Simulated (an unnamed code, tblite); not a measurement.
Removing an electron: Cu2(O2CCF3)4(NCMe)2 (C₁₂H₆Cu₂F₁₂N₂O₈). Total charge 0; triplet. Geometry: PBE-D4/def2-SVP. The unnamed code, gas phase; energy differences of separate SCF runs; the oxidised species is a doublet (the quartet lies 0.60 eV higher at PBE0-D4/def2-SVP).

| atom | x (Å) | y (Å) | z (Å) |
| --- | --- | --- | --- |
| Cu1 | -1.384 | -0.259 | 0.033 |
| N2 | -3.454 | 0.358 | 0.319 |
| C3 | -3.897 | 1.416 | 0.095 |
| C4 | -4.348 | 2.760 | -0.214 |
| Cu5 | 1.192 | -0.534 | -0.516 |
| N6 | 3.364 | -0.712 | -0.546 |
| C7 | 4.080 | -0.584 | 0.370 |
| C8 | 4.881 | -0.405 | 1.566 |
| O9 | -0.778 | 0.422 | 1.835 |
| C10 | 0.422 | 0.237 | 2.173 |
| C11 | 0.755 | 0.650 | 3.636 |
| F12 | 2.058 | 0.450 | 3.924 |
| F13 | 0.482 | 1.956 | 3.818 |
| F14 | 0.018 | -0.069 | 4.501 |
| O15 | 1.379 | -0.225 | 1.496 |
| O16 | -1.069 | 1.616 | -0.720 |
| C17 | 0.098 | 2.067 | -0.870 |
| C18 | 0.207 | 3.575 | -1.239 |
| F19 | 0.733 | 3.712 | -2.469 |
| F20 | 0.999 | 4.212 | -0.357 |
| F21 | -1.002 | 4.177 | -1.228 |
| O22 | 1.203 | 1.469 | -0.771 |
| O23 | -1.250 | -2.144 | 0.698 |
| C24 | -0.227 | -2.829 | 0.423 |
| C25 | -0.256 | -4.314 | 0.889 |
| F26 | -1.501 | -4.723 | 1.164 |
| F27 | 0.263 | -5.116 | -0.055 |
| F28 | 0.492 | -4.431 | 2.009 |
| O29 | 0.842 | -2.476 | -0.146 |
| O30 | -1.632 | -0.930 | -1.843 |
| C31 | -0.651 | -0.977 | -2.635 |
| C32 | -1.023 | -1.365 | -4.097 |
| F33 | 0.010 | -1.199 | -4.932 |
| F34 | -2.050 | -0.607 | -4.529 |
| F35 | -1.402 | -2.658 | -4.130 |
| O36 | 0.572 | -0.777 | -2.406 |
| H37 | -4.772 | 3.249 | 0.685 |
| H38 | -3.469 | 3.338 | -0.565 |
| H39 | -5.115 | 2.742 | -1.013 |
| H40 | 5.429 | -1.335 | 1.814 |
| H41 | 5.607 | 0.421 | 1.433 |
| H42 | 4.191 | -0.155 | 2.399 |

The xTB rows come from tblite. Single mean-field runs in def2-SVP are fitted with def2-universal-jkfit. The order of the spin states hangs on the level: the singlet lies 0.11 eV below the triplet at LDA (SPW92)/def2-SVP, but 0.05 eV above it at PBE-D4/def2-SVP.

```tsv
level	−HOMO (eV)	vertical IE (eV)	−LUMO (eV)	HOMO–LUMO gap (eV)	remarks
GFN1-xTB	–	12.75	–	–	–
GFN2-xTB	–	13.55	–	–	–
LDA (SPW92)/def2-SVP	6.19	8.35	5.93	0.26	–
PBE-D4/def2-SVP	6.05	8.20	5.54	0.51	–
revPBE-D4/def2-SVP	5.98	8.19	5.44	0.54	–
r2SCAN-D4/def2-SVP	6.76	8.84	5.61	1.16	–
r2SCANh-D4/def2-SVP	7.62	9.42	5.13	2.49	spin-contaminated (⟨S²⟩ 0.94) (+1 doublet)
```

Run but left out: PBE0-D4/def2-SVP (charge +1 doublet: ⟨S²⟩ 1.07, where a pure state has 0.75).  HOMO and LUMO are the levels of the spin that leaves or enters (xTB has no such levels and no spin-polarisation term). Other spin states of the ions may lie lower, which would lower the ionisation energy or raise the affinity. Raw xTB energy differences between charge states are shifted by several eV; the methods need an empirical correction for them.

Cost: timed runs behind this (inputs of 42 atoms), on AMD EPYC 7R13, plus one NVIDIA H100 GPU for 10 of the runs. Among them: revPBE-D4/def2-SVP single point in the unnamed code (2 runs), 11 to 16 s each on one NVIDIA H100 GPU, with 2 threads; PBE-D4/def2-SVP single point in the unnamed code (2 runs), 12 to 16 s each on one NVIDIA H100 GPU, with 2 threads; r2SCAN-D4/def2-SVP single point in the unnamed code (2 runs), 13 to 20 s each on one NVIDIA H100 GPU, with 2 threads; r2SCANh-D4/def2-SVP single point in the unnamed code (2 runs), 15 to 19 s each on one NVIDIA H100 GPU, with 2 threads. Each time covers all that its run computed. The hosts and some GPUs were shared, and the unnamed code was a development build.
